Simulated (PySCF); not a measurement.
**Two-component Hartree-Fock for U⁸³⁺ (uranium, charge +83)**

Start: [He] 2s2 2p5; 2p1/2 filled at m_j = +1/2; 2p3/2 filled at m_j = -3/2, -1/2, +1/2, +3/2. Calculated with PySCF 2.14 in an uncontracted even-tempered set (16 s from 80 bohr⁻², ratio 2.4; 14 p from 100 bohr⁻², ratio 2.4; 5 d from 350 bohr⁻², ratio 2.6; 4 f from 530 bohr⁻², ratio 2.6): generalised Hartree-Fock with the X2C-1e Hamiltonian and a Gaussian nucleus; one run each with spin-orbit coupling (SO) screened by Boettger's factors, then bare. This is a chosen level, not necessarily the ground level.

| spinor shell | electrons | ε, screened SO (eV) | ε, bare SO (eV) | weight of nominal j (bare SO) | rms radius, bare SO (bohr) |
| --- | --- | --- | --- | --- | --- |
| 1s1/2 | 2 | -125548.5 | -125548.2 | 1.000 | 0.0152 |
| 2s1/2 | 2 | -30362.2 | -30362.2 | 1.000 | 0.0607 |
| 2p1/2 | 1 | -29783.2 | -29871.8 | 1.000 | 0.0504 |
| 2p3/2 | 4 | -25761.1 | -25740.5 | 1.000 | 0.0596 |

```tsv
quantity	screened SO	bare SO
E (hartree)	-17080.12222	-17080.32756
M_J	1/2	1/2
⟨J²⟩	0.750	0.750
⟨L²⟩	2.048	2.051
⟨S²⟩	0.798	0.801
```

Each row is a mean over spinors that exchange with the open shell spreads.

Breit and QED terms are absent; they matter most for the inner s and p1/2 levels.

Densities and radii are taken from the X2C orbitals without a picture-change correction, which distorts them close to the nucleus.
